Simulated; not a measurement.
Species: Ac3+. Configuration: [Xe] 4f14 5d10 6s1.5 6p6 5f0.5 (fractional occupations, a model configuration). Calculated with a radial shooting solver on a logarithmic mesh with Libxc functionals: scalar-relativistic Kohn-Sham, r2SCAN, spin-polarised, spherical densities, finite nucleus; open shells are filled with parallel spins first (spin-orbit coupling, left out, can overturn this in heavy ions); meta-GGA in the generalised Kohn-Sham scheme; Fermi nuclear charge, rms radius 5.6697 fm.

Unscreened Slater integrals over Kohn-Sham orbitals (cm^-1). They are taken over the spin-up orbitals. Empty in this configuration: 6d.

integral    value
F0(5f,5f)  119510
F2(5f,5f)   58488
F4(5f,5f)   37584
F6(5f,5f)   27343
F0(5f,6p)  108910
F2(5f,6p)   52820
G2(5f,6p)   41315
G4(5f,6p)   29579
F0(5f,6s)  120950
G3(5f,6s)   42692
F0(5f,5d)  146630
F2(5f,5d)   63845
F4(5f,5d)   39432
G1(5f,5d)   71354
G3(5f,5d)   43541
G5(5f,5d)   30847
F0(5f,6d)   86397
F2(5f,6d)   35006
F4(5f,6d)   20519
G1(5f,6d)   26272
G3(5f,6d)   19064
G5(5f,6d)   14214
F0(6p,6p)  103120
F2(6p,6p)   56772
F0(6p,6s)  111500
G1(6p,6s)   70849
F0(6p,5d)  125130
F2(6p,5d)   42454
G1(6p,5d)   13428
G3(6p,5d)   12608
F0(6p,6d)   84207
F2(6p,6d)   41339
G1(6p,6d)   44967
G3(6p,6d)   28592
F0(6s,6s)  123540
F0(6s,5d)  145280
G2(6s,5d)   26074
F0(6s,6d)   87836
G2(6s,6d)   23230
F0(5d,5d)  205280
F2(5d,5d)  108810
F4(5d,5d)   73858
F0(5d,6d)   93939
F2(5d,6d)   22461
F4(5d,6d)  9982.6
G0(5d,6d)  4444.9
G2(5d,6d)  5815.3
G4(5d,6d)  4959.8
F0(6d,6d)   73964
F2(6d,6d)   39945
F4(6d,6d)   27018

Derived for the open shells (J is the average intra-shell exchange parameter used in DFT+U). 5f: F4/F2 = 0.643, F6/F2 = 0.468, J = (286 F2 + 195 F4 + 250 F6)/6435 = 4801 cm^-1.

Timing: the run behind this took 0.35 s of wall time on one thread (processor not recorded).
